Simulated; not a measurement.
Input (wB97X-V/def2-TZVPD):

Input:
```yaml
crystal:
  periodic: [false, false, false]
  atoms:
    - {symbol: B, position_ang: [-0.27022806, -0.66963628, 0.31892411]}
    - {symbol: H, position_ang: [-1.17342216, -1.47140610, 0.40207577]}
    - {symbol: O, position_ang: [0.82618180, -1.03693406, 1.13523972]}
    - {symbol: H, position_ang: [1.52048099, -0.37518832, 1.04024732]}
    - {symbol: P, position_ang: [-0.26875362, 0.85399829, -0.72281691]}
    - {symbol: H, position_ang: [-1.57406871, 0.68027390, -1.27660778]}
basis:
  gaussian:
    orbitals: def2-TZVPD
hamiltonian:
  xc: {name: wB97X-V}
total_charge: -1
output: {forces: true}
```

End of the output:

```
mean field evaluation 2: about -12061.7200 eV, gradient 9.1e0 eV
mean field evaluation 4: about -12061.9164 eV, gradient 9.5e-1 eV
mean field evaluation 8: about -12061.9324 eV, gradient 5.5e-2 eV
mean field evaluation 16: about -12061.9325 eV, gradient 2.7e-5 eV
mean field -12061.93245437 eV, -443.2678418265 hartree, gradient 2.7e-5 eV, S^2 0.000000; 0 other end points of the search recorded, 0 dependent functions left out
the calculation of the forces begins
reference -12061.93245210 eV, -443.2678417434 hartree; 16, 16 occupied and 131, 131 virtual orbitals, 780 factors
Total energy: -12061.93245210 eV, -443.2678417434 hartree
Atom 0 at    -0.270228    -0.669636     0.318924 Å, force     0.058114     0.107338    -0.043496 eV/Å
Atom 1 at    -1.173422    -1.471406     0.402076 Å, force    -0.097123    -0.063117    -0.006864 eV/Å
Atom 2 at     0.826182    -1.036934     1.135240 Å, force     0.091609     0.039074     0.020473 eV/Å
Atom 3 at     1.520481    -0.375188     1.040247 Å, force    -0.055352    -0.040838    -0.000582 eV/Å
Atom 4 at    -0.268754     0.853998    -0.722817 Å, force    -0.050072    -0.045306     0.005196 eV/Å
Atom 5 at    -1.574069     0.680274    -1.276608 Å, force     0.052825     0.002848     0.025273 eV/Å
Dipole moment:     0.294790    -0.205129     0.292265 e Å
```

It need not be the lowest isomer of its formula. Whether it binds its extra electron was not tested at this geometry.
